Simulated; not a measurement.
```yaml
crystal:
  periodic: [true, true, true]
  atoms:
    - {symbol: C, position_ang: [-1.670064, 0.063941, -0.397237]}
    - {symbol: Si, position_ang: [0.164794, 0.269255, -0.204942]}
    - {symbol: C, position_ang: [1.102103, -1.323870, -0.033876]}
    - {symbol: N, position_ang: [0.472403, 1.243163, 1.167069]}
    - {symbol: Cl, position_ang: [0.837443, 1.148377, -1.979449]}
    - {symbol: H, position_ang: [-2.091540, -0.446366, 0.472248]}
    - {symbol: H, position_ang: [-1.899876, -0.519574, -1.291085]}
    - {symbol: H, position_ang: [-2.161882, 1.034379, -0.499552]}
    - {symbol: H, position_ang: [0.761443, -1.876049, 0.845394]}
    - {symbol: H, position_ang: [2.173525, -1.136108, 0.070620]}
    - {symbol: H, position_ang: [0.960285, -1.950036, -0.917093]}
    - {symbol: H, position_ang: [1.420923, 1.361637, 1.487427]}
    - {symbol: H, position_ang: [-0.048958, 2.096454, 1.295276]}
basis:
  gaussian: {orbitals: x2c-TZVPPall}
total_charge: 1
magnetization: {spin_polarized: true, initial_magnetization: 1}
hamiltonian: {xc: {name: revPBE0}}
accuracy: high
```

```sh
$ dft run in.yaml --threads 4 --pin off --events-out ev --progress --plain --max-ram 10444MiB
```

How does the program answer? (An estimate is asked.)

Computed: The input was rejected before any iteration.
```
Error: YAML parse error: error: line 2 column 3: crystal: missing field `lattice` (a structure is typed as `lattice` and `atoms`, a molecule's as `atoms` in Å alone, or read from a run's directory, `checkpoint`)
 --> <input>:2:3
1 | crystal:
2 |   periodic: [true, true, true]
3 |   atoms:
4 |     - {symbol: C, position_ang: [-1.670064, 0.063941, -0.397237]}
```
